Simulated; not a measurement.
The numbers below are computed, except where a source is named.
Q: The polonium ion Po3+, configuration [Xe] 4f14 5d10 6p1 7p2 (not the ground configuration). Level of theory: scalar-relativistic Kohn-Sham, PBE, spin-unpolarised, spherical densities, point nucleus (a radial shooting solver on a logarithmic mesh with Libxc functionals). Some entries of the table are withheld. Estimate them.

orbital,occ.,eigenvalue (eV),r(max) (bohr),<r^2> (bohr^2)
1s,2,-93333.94,0.009470,0.0003351
2s,2,-16879.96,0.05522,0.005069
2p,6,-14400.18,0.04622,0.004359
3s,2,-4129.254,0.1558,0.03256
3p,6,-3423.536,0.1565,(1)
3d,10,-2727.034,0.1275,0.02815
4s,2,-993.2155,0.3495,0.1544
4p,6,-762.1039,0.3697,0.1775
4d,10,-501.7169,0.3748,0.1978
4f,14,-215.8961,0.3346,0.2188
5s,2,-214.3343,0.7527,0.7312
5p,6,-148.4690,0.8391,0.9472
5d,10,-74.7412,0.9926,1.495
6p,1,(2),2.009,5.452
7p,2,-16.8297,4.345,21.63

A: 
(1) 3p <r^2> (bohr^2): 0.03395
(2) 6p eigenvalue (eV): -37.9192

Time and hardware: the calculation behind this took 0.29 s of wall time on one thread of Intel Xeon Platinum 8259CL. The host was shared with other jobs.
